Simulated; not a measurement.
Results of a calculation; reference values are marked as such.
Species: Bh0.5+. Configuration: [Rn] 5f14 6d(up 2.5, down 2.5) 7s(up 1, down 0.5) (fractional occupations, a model configuration).

Code: a radial shooting solver on a logarithmic mesh with Libxc functionals. Model: scalar-relativistic Kohn-Sham, LDA (Slater exchange, Perdew-Wang correlation), spin-polarised, spherical densities, point nucleus.

Energy parts (eV):
part                       energy
total                 -1130605.85
kinetic                1458621.88
electron-nucleus      -2980673.22
Hartree                 407954.07
exchange-correlation    -16508.58

Orbitals (lengths in bohr, moments of r in powers of bohr):
| orbital | occ. | eigenvalue (eV) | <r^4> | <1/r> | <r> | <r^2> |
|---|---|---|---|---|---|---|
| 1s up | 1 | -170673.2 | 8.180e-08 | 169.6 | 0.01063 | 0.0001634 |
| 1s down | 1 | -170673.2 | 8.180e-08 | 169.6 | 0.01063 | 0.0001634 |
| 2s up | 1 | -33984.84 | 0.00001029 | 39.92 | 0.04465 | 0.002394 |
| 2s down | 1 | -33984.83 | 0.00001029 | 39.92 | 0.04465 | 0.002394 |
| 2p up | 3 | -26204.54 | 0.00001162 | 29.46 | 0.04413 | 0.002398 |
| 2p down | 3 | -26204.53 | 0.00001162 | 29.46 | 0.04413 | 0.002398 |
| 3s up | 1 | -8983.052 | 0.0003650 | 14.34 | 0.1162 | 0.01551 |
| 3s down | 1 | -8983.048 | 0.0003650 | 14.34 | 0.1162 | 0.01551 |
| 3p up | 3 | -6896.102 | 0.0005126 | 11.50 | 0.1247 | 0.01809 |
| 3p down | 3 | -6896.099 | 0.0005126 | 11.50 | 0.1247 | 0.01809 |
| 3d up | 5 | -5531.067 | 0.0004078 | 10.43 | 0.1146 | 0.01534 |
| 3d down | 5 | -5531.064 | 0.0004078 | 10.43 | 0.1146 | 0.01534 |
| 4s up | 1 | -2494.716 | 0.006911 | 6.271 | 0.2484 | 0.06964 |
| 4s down | 1 | -2494.711 | 0.006911 | 6.271 | 0.2484 | 0.06964 |
| 4p up | 3 | -1819.511 | 0.01080 | 5.188 | 0.2760 | 0.08644 |
| 4p down | 3 | -1819.505 | 0.01080 | 5.188 | 0.2760 | 0.08644 |
| 4d up | 5 | -1299.789 | 0.01315 | 4.659 | 0.2848 | 0.09318 |
| 4d down | 5 | -1299.783 | 0.01315 | 4.659 | 0.2848 | 0.09318 |
| 4f up | 7 | -798.3610 | 0.01241 | 4.312 | 0.2721 | 0.08553 |
| 4f down | 7 | -798.3559 | 0.01241 | 4.312 | 0.2721 | 0.08553 |
| 5s up | 1 | -615.6382 | 0.1042 | 2.948 | 0.4949 | 0.2739 |
| 5s down | 1 | -615.6307 | 0.1042 | 2.948 | 0.4949 | 0.2739 |
| 5p up | 3 | -393.9588 | 0.1873 | 2.436 | 0.5695 | 0.3641 |
| 5p down | 3 | -393.9496 | 0.1873 | 2.436 | 0.5695 | 0.3641 |
| 5d up | 5 | -209.1868 | 0.3382 | 2.065 | 0.6491 | 0.4778 |
| 5d down | 5 | -209.1746 | 0.3382 | 2.065 | 0.6491 | 0.4778 |
| 5f up | 7 | -40.0668 | 1.214 | 1.575 | 0.8311 | 0.8162 |
| 5f down | 7 | -40.0471 | 1.211 | 1.575 | 0.8309 | 0.8155 |
| 6s up | 1 | -102.4865 | 2.137 | 1.289 | 1.048 | 1.226 |
| 6s down | 1 | -102.4623 | 2.134 | 1.289 | 1.048 | 1.226 |
| 6p up | 3 | -47.8265 | 5.913 | 0.9797 | 1.331 | 1.993 |
| 6p down | 3 | -47.7675 | 5.881 | 0.9806 | 1.330 | 1.988 |
| 6d up | 2.5 | -8.3957 | 55.25 | 0.6016 | 2.148 | 5.448 |
| 6d down | 2.5 | -8.2020 | 55.19 | 0.6037 | 2.143 | 5.427 |
| 7s up | 1 | -11.1588 | 116.2 | 0.4528 | 2.781 | 8.716 |
| 7s down | 0.5 | -10.8928 | 118.1 | 0.4524 | 2.787 | 8.765 |

The highest occupied level is 6d down at -8.202 eV. Summed over all electrons, <r^2> = 76.71 bohr^2, which gives a Langevin (diamagnetic) susceptibility term of -60.8 x 10^-6 cm^3/mol.

Timing: the calculation behind this took 0.44 s on one thread (processor not recorded).
